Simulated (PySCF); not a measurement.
CH$_{5}$BO$_{3}$, singlet, geometry from GFN2-xTB; PySCF with B3LYP/6-31G, IEF-PCM(water).

A correct input:

The PySCF input:
```python
from pyscf import gto, scf, dft, solvent

mol = gto.M(
    atom='''
B     0.01418998    0.02814444    0.50381150
O    -0.21440423   -0.55518038    1.71404321
H    -0.00020355   -0.03296419    2.48579483
O     0.52346110    1.29534987    0.35617885
H     0.71294341    1.77494457    1.16047888
O    -0.29856168   -0.71619977   -0.57514783
C    -0.11128416   -0.26471109   -1.89907019
H     0.74936553   -0.78025390   -2.33212961
H    -1.00790193   -0.51803087   -2.46717458
H     0.05859022    0.81209099   -1.93219955
''',
    basis='6-31g',
    verbose=4,
)

mf = dft.RKS(mol)
mf.xc = 'b3lyp'
mf = mf.PCM()
mf.with_solvent.method = 'IEF-PCM'
mf.with_solvent.eps = 78.3553
mf.kernel()
```

It converges to -291.69535 Eh.

Edit:
```diff
 mf.with_solvent.method = 'IEF-PCM'
-mf.with_solvent.eps = 78.3553
+mf.with_solvent.eps = 1.78
 mf.kernel()
```

Problem. Predict the outcome of the edited job.

Solution. The optical dielectric constant of water was typed for the static one. The run ends without an error, but with the wrong result: -291.68020 Eh against -291.69535 Eh for the correct input (9.51 kcal/mol).

Edit:
```diff
 mf.xc = 'b3lyp'
-mf = mf.PCM()
-mf.with_solvent.method = 'IEF-PCM'
-mf.with_solvent.eps = 78.3553
+mf.PCM()
 mf.kernel()
```

Problem. What does the program do after this edit?

Solution. mf.PCM() returns a new object, which wasn't kept. The run ends without an error, but with the wrong result: -291.67343 Eh against -291.69535 Eh for the correct input (13.75 kcal/mol).

Edit:
```diff
 mf = mf.PCM()
-mf.with_solvent.method = 'IEF-PCM'
+mf.with_solvent.method = 'IEFPCM-SMD'
 mf.with_solvent.eps = 78.3553
```

Problem. Predict the outcome of the edited job.

Solution. The model's name is misspelt. The program stops before any SCF cycle: `RuntimeError: Unknown implicit solvent model: IEFPCM-SMD`.
